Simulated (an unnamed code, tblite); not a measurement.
Species of one formula, C$_{12}$H$_{16}$CuF$_{6}$O$_{6}$ (doublet), each relaxed with r2SCAN-D4/def2-SVP in the unnamed code.

The xTB rows come from tblite. Correlated methods freeze 33 core orbitals. Single mean-field runs in def2-SVP, def2-TZVP are fitted with def2-universal-jkfit.

Run but left out: HF/STO-3G (A: ⟨S²⟩ 2.04, where a pure state has 0.75).

Other spin states weren't relaxed.

A: cis-Cu(MeOH)2(tfac)2 (C12H16CuF6O6)

B: trans-Cu(MeOH)2(tfac)2 (C₁₂H₁₆CuF₆O₆)

Problem. Estimate their order by electronic energy at PBE0-D4/def2-TZVP, counted from the lowest.

Solution. B (0.0) < A (15.5), in kJ/mol.

Problem. Do the other levels pick the same lowest one?

Solution. Not GFN2-xTB, PBE-D4/def2-SVP. Energies above each level's lowest (kJ/mol):

| level | A | B |
| --- | --- | --- |
| GFN1-xTB | 0.5 | 0.0 |
| GFN2-xTB | 0.0 | 4.5 |
| HF/def2-SVP | 15.7 | 0.0 |
| PBE-D4/def2-SVP | 0.0 | 0.7 |
| PBE-D4/def2-TZVP | 13.2 | 0.0 |
| revPBE-D4/def2-TZVP | 14.5 | 0.0 |
| r2SCAN-D4/def2-TZVP | 13.2 | 0.0 |
| PBE0-D4/def2-SVP | 2.9 | 0.0 |
| PBE0-D4/def2-TZVP | 15.5 | 0.0 |
| RPA@PBE/def2-SVP | 7.2 | 0.0 |
| MP2/def2-SVP | 6.7 | 0.0 |
Point groups (tolerance 0.1 Å): A not assigned, B not assigned. A and B have the same bonds, so they are conformers or stereoisomers. From def2-SVP to def2-TZVP the PBE0 values move by up to 12.6 kJ/mol, so results in the small set are rough.

The unnamed code was a development build.
